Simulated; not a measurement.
Consider the formal exchange of groups at a C–Si bond: `C=C[SiH2][Si](O)(O)F` + `CCC` → `C=CC(C)C` + `O[Si](O)(F)[SiH3]`.

Calculated with an electronic-structure code (gas phase, PBE0-D4/def2-TZVP geometries, no zero-point term in ΔE). CBS: MP2 limit from def2 TZ/QZ plus the TZ coupled-cluster correction, frozen cores. One conformer a species, not always the lowest.

`C=C[SiH2][Si](O)(O)F`:

Z-matrix (Å, degrees):
```
Si
C 1 1.863
Si 1 2.336 2 111.7
H 1 1.490 2 111.1 3 -123.2
H 1 1.492 2 109.9 3 119.0
C 2 1.330 1 124.3 3 11.6
H 2 1.089 1 117.6 3 -168.7
O 3 1.638 1 115.0 2 66.7
O 3 1.628 1 109.3 2 -53.5
F 3 1.603 1 108.0 2 -174.0
H 6 1.087 2 121.8 1 179.7
H 6 1.086 2 122.1 1 0.3
H 8 0.958 3 118.3 1 74.7
H 9 0.960 3 118.1 1 167.5
```

`CCC`:

Cartesian coordinates in Å:
```
C 0.988 -0.350 -0.744
C -0.418 -0.417 -0.171
C -0.678 0.659 0.870
H 1.739 -0.473 0.042
H 1.171 0.615 -1.224
H 1.156 -1.130 -1.490
H -1.148 -0.324 -0.982
H -0.585 -1.404 0.274
H -1.692 0.596 1.271
H -0.550 1.658 0.443
H 0.018 0.570 1.709
```

`C=CC(C)C`:

Cartesian coordinates in Å:
```
C 0.002 -1.627 1.310
C -0.443 -0.398 1.087
C -0.428 0.343 -0.216
C 0.314 1.669 -0.051
C 0.136 -0.460 -1.374
H -0.047 -2.069 2.299
H 0.428 -2.240 0.523
H -0.856 0.163 1.924
H -1.475 0.587 -0.448
H -0.105 2.261 0.767
H 0.254 2.265 -0.964
H 1.369 1.491 0.171
H -0.418 -1.389 -1.529
H 1.184 -0.716 -1.200
H 0.086 0.120 -2.299
```

`O[Si](O)(F)[SiH3]`:

Z-matrix (Å, degrees):
```
Si
O 1 1.625
F 1 1.602 2 111.0
O 1 1.637 2 107.7 3 -116.6
Si 1 2.332 2 108.3 3 118.5
H 2 0.960 1 118.4 3 79.1
H 4 0.959 1 118.1 2 157.2
H 5 1.488 1 109.1 2 -180.0
H 5 1.486 1 110.6 2 -60.2
H 5 1.486 1 109.9 2 60.8
```

```
          level  ΔE (eV)
  HF/def2-TZVPP     0.26
CCSD/def2-TZVPP     0.23
```

Task: What does CCSD(T)/CBS give? (Best estimate.)

Result: the program gave: +0.24 eV. The listed levels differ from it by 0.02, -0.01 eV.

Largest T1 diagnostic among the species: 0.013.

In def2-TZVPP, CCSD(T) changes the Hartree–Fock value by −0.03 eV (the triples alone add −0.00 eV) and MP2 changes it by −0.04 eV.

CCSD(T)/CBS has its own doubt, a few kJ/mol and more with outer-core shells, so smaller differences from it don't rank the levels.

Wall-clock times of runs on species here (10 to 15 atoms): PBE0-D4/def2-TZVPP single point (4 runs), 2.3 to 5.5 s each on 2 to 4 threads, plus one NVIDIA H100 GPU for one of the runs; PBE0-D4/def2-TZVP relaxation (4 runs), 12 to 90 s each on 2 to 4 threads, plus one NVIDIA H100 GPU for one of the runs; CCSD(T)/def2-TZVPP single point (4 runs), 19 s to 17 min each on 2 to 4 threads, plus one NVIDIA H100 GPU for one of the runs; PBE0-D4/def2-TZVP vibrational analysis (2 runs), 1.7 to 1.9 min each on 2 to 4 threads. They ran on AMD EPYC 7R13 or Arm Neoverse V1 (where recorded). Some hosts and some GPUs were shared with other jobs. The program was a development build.
